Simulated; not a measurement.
Cost and result up the ladder for Ni(tmeda)(SMe)2 (C8H22N2NiS2) (35 atoms). Charge 0, multiplicity 1. Geometry: PBE-D4/def2-SVP.

```xyz
35

Ni   -0.446   -0.206    0.188
N     0.067    1.309   -1.087
C    -0.241    0.870   -2.462
C    -0.680    2.548   -0.792
C     1.518    1.523   -0.886
C     2.212    0.189   -0.695
N     1.557   -0.566    0.397
C     1.970   -0.079    1.729
C     1.869   -2.005    0.285
H     0.049    1.650   -3.205
H    -1.331    0.683   -2.524
H     0.291   -0.070   -2.699
H    -0.378    3.368   -1.486
H    -0.480    2.860    0.251
H    -1.760    2.321   -0.895
H     1.643    2.152    0.017
H     1.967    2.089   -1.736
H     3.301    0.330   -0.495
H     2.133   -0.419   -1.618
H     3.065   -0.223    1.885
H     1.406   -0.652    2.491
H     1.727    0.993    1.844
H     2.966   -2.181    0.387
H     1.308   -2.532    1.083
H     1.527   -2.381   -0.697
S    -0.948   -1.606    1.797
C    -1.776   -3.034    1.011
H    -2.632   -2.672    0.407
H    -2.143   -3.703    1.816
H    -1.087   -3.614    0.361
S    -2.571   -0.012   -0.305
C    -3.390    0.668    1.181
H    -3.158    0.024    2.053
H    -4.485    0.671    1.000
H    -3.069    1.709    1.399
```

The program on 2 threads of AMD EPYC 7R13 on a shared host and a share (18 GiB) of an NVIDIA H100 80GB HBM3. Times are rough, and most runs start from the orbitals of an earlier one. No level here is sound enough to serve as a yardstick. Binding counts from free atoms at the same level (Ni triplet, N quartet, C triplet, H doublet, S triplet; other spins of the atoms weren't run), without zero-point energy or a counterpoise term.

The 6-31G sets use Cartesian d functions. LC-ωPBE has ω = 0.4 bohr⁻¹. B3LYP takes the VWN-RPA correlation. Single mean-field runs in def2-TZVP are fitted with def2-universal-jkfit.

Run but left out: HF/STO-3G, HF/6-31G (restricted singlet, unstable in another Hartree–Fock run and untested here); MP2/def2-TZVP, CCSD(T)/def2-SVP (restricted singlet, unstable towards broken spin symmetry).

| level | functions | wall time | binding energy per atom (eV) | remarks |
| --- | --- | --- | --- | --- |
| B3LYP-D4/6-31G | 189 | 3.2 s | 3.81 | restricted SCF unstable in HF |
| PBE-D4/def2-SVP | 317 | 3.7 s | 4.04 | restricted SCF unstable in HF |
| PBE0-D4/def2-SVP | 317 | 4 s | 3.95 | restricted SCF unstable in HF |
| PBE-D4/def2-TZVP (with forces) | 561 | 6.5 s | 3.98 | restricted SCF unstable in HF |
| revPBE-D4/def2-TZVP | 561 | 6.5 s | 3.90 | restricted SCF unstable in HF |
| LC-ωPBE/def2-TZVP | 561 | 6.5 s | 3.85 | restricted SCF unstable in HF |
| PBE0-D4/def2-TZVP | 561 | 7.5 s | 3.89 | restricted SCF unstable in HF |
| r2SCAN-D4/def2-TZVP (with forces) | 561 | 8.5 s | 3.89 | restricted SCF unstable in HF |
| B97M-V/def2-TZVP | 561 | 11 s | 3.88 | restricted SCF unstable in HF |
